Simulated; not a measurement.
The numbers below are computed, except where a source is named.
Problem. Species: Ac49+. Configuration: [Kr] 4d4. Level of theory: scalar-relativistic Kohn-Sham, PBE, spin-polarised, spherical densities, finite nucleus; open shells are filled with parallel spins first (spin-orbit coupling, left out, can overturn this in heavy ions); Fermi nuclear charge, rms radius 5.6697 fm (a radial shooting solver on a logarithmic mesh with Libxc functionals). Some entries of the table are withheld. Estimate them.

orbital,occ.,eigenvalue (eV),<r> (bohr)
1s up,1,-109457.5,0.01433
1s down,1,-109457.4,0.01433
2s up,1,-22221.76,0.06018
2s down,1,-22215.91,0.06018
2p up,3,-19067.41,0.05559
2p down,3,-19062.46,0.05558
3s up,1,-7319.847,0.1538
3s down,1,-7316.926,0.1537
3p up,3,-6430.615,0.1566
3p down,3,-6427.339,0.1565
3d up,5,-5639.206,0.1418
3d down,5,-5634.258,0.1418
4s up,1,-3348.776,0.3109
4s down,1,-3334.069,0.3110
4p up,3,(1),0.3246
4p down,3,(2),0.3249
4d up,4,(3),(4)
4d down,0,(5),(6)
5s up,0,-1903.492,0.5346
5s down,0,-1896.980,0.5356
5p up,0,-1756.821,0.5597
5p down,0,-1750.720,0.5607

Solution. 
(1) 4p up eigenvalue (eV): -3023.867
(2) 4p down eigenvalue (eV): -3009.439
(3) 4d up eigenvalue (eV): -2710.241
(4) 4d up <r> (bohr): 0.3227
(5) 4d down eigenvalue (eV): -2695.788
(6) 4d down <r> (bohr): 0.3230

Timing: the run behind this took 2.9 s on one thread (processor not recorded).
